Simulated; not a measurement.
`CC1(C)BN1` → `CC1BN1` + `[CH2]` (triplet)  (formal loss of a carbene)

Isolated molecules relaxed with PBE0-D4/def2-TZVP; ΔE leaves out vibrations. CCSD(T)/CBS adds triple-zeta CCSD(T) − MP2 to the extrapolated MP2 energy (def2 sets, frozen cores). This one scheme is used for every species. Triplets are unrestricted, without spin–orbit coupling.

| species | CCSD(T)/CBS(def2) energy (Eh) |
| --- | --- |
| `CC1(C)BN1` | -198.44776 |
| `CC1BN1` | -159.18282 |
| `[CH2]` (triplet) | -39.09499 |

Problem. Work out ΔE.

Solution. ΔE = (-159.18282) + (-39.09499) − (-198.44776) = 0.16995 Eh = +106.6 kcal/mol.

Largest T1 diagnostic among the species: 0.013.

In def2-TZVPP, CCSD(T) changes the Hartree–Fock value by +33.7 kcal/mol (the triples alone add +2.9 kcal/mol) and MP2 changes it by +37.2 kcal/mol. The D4 term adds +2.9 kcal/mol with B3LYP and +1.6 kcal/mol with PBE0; it sums over pairs of atoms, weighted by their polarisabilities, and B3LYP, whose exchange is more repulsive, gets the larger term.

B3LYP here is the variant with VWN-RPA as its local correlation; programs differ in this.

Wall times of runs on species here (3 to 13 atoms): PBE0-D4/def2-TZVPP single point (3 runs), 0.5 to 2.8 s each; CCSD(T)/def2-TZVPP single point (3 runs), 1 to 87 s each. They ran on 2 to 4 threads of various AMD EPYC, Arm Neoverse and Intel Xeon processors. The hosts were shared, so the times are rough. The program was a development build.
